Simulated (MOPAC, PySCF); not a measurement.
C₄H₁₀O, SMILES `CC(C)(C)O` (C–C–O–H torsion 180°), neutral singlet in the gas phase. 

Cartesian coordinates (Å):
SMILES: CC(C)(C)O
```xyz
15

C     -1.4200    -0.4635     0.2839
C      0.0435    -0.0444     0.2302
C      0.8296    -0.9319    -0.7350
C      0.1748     1.4290    -0.1561
O      0.5345    -0.2365     1.5693
H     -1.8885    -0.3534    -0.6950
H     -1.5024    -1.5053     0.5954
H     -1.9622     0.1527     1.0019
H      1.8857    -0.6492    -0.7463
H      0.4497    -0.8399    -1.7544
H      0.7575    -1.9763    -0.4296
H     -0.3605     2.0548     0.5588
H      1.2246     1.7345    -0.1618
H     -0.2308     1.6134    -1.1528
H      1.4644     0.0159     1.5915
```
Charge 0, multiplicity 1.

All levels are single points at this geometry (B3LYP-D3(BJ)/def2-TZVP); Pople sets use spherical d functions. Orbital energies aren't observables, and empty levels follow the basis.

| level | HOMO (eV) | LUMO (eV) | gap (eV) | dipole (D) | vertical IE, Delta-SCF (eV) |
|---|---|---|---|---|---|
| B3LYP-D3(BJ)/def2-TZVP in PySCF | -7.50 | 0.48 | 7.98 | 1.56 | 10.03 |
| PBE-D3(BJ)/def2-TZVP in PySCF | -6.08 | 0.01 | 6.09 | 1.48 | 9.69 |
| B3LYP/6-311+G** in PySCF | -7.56 | -0.12 | 7.44 | 1.73 | – |
| B3LYP/6-31G* in PySCF | -7.04 | 1.84 | 8.88 | 1.50 | 9.78 |
| BP86/6-31G* in PySCF | -5.68 | 1.21 | 6.90 | 1.42 | – |
| M06-2X/6-31G* in PySCF | -9.02 | 2.95 | 11.97 | 1.56 | – |
| PBE/6-31G* in PySCF | -5.55 | 1.23 | 6.79 | 1.42 | 9.42 |
| HF/3-21G in PySCF | -11.35 | 6.45 | 17.80 | 1.85 | – |
| HF/6-31G* in PySCF | -11.63 | 5.60 | 17.23 | 1.72 | – |
| AM1 in MOPAC | -11.03 | 3.40 | 14.44 | 1.63 | – |
| PM3 in MOPAC | -11.30 | 3.25 | 14.55 | 1.54 | – |
| PM6 in MOPAC | -10.48 | 3.04 | 13.53 | 2.08 | – |
| PM7 in MOPAC | -10.57 | 3.06 | 13.62 | 2.05 | – |
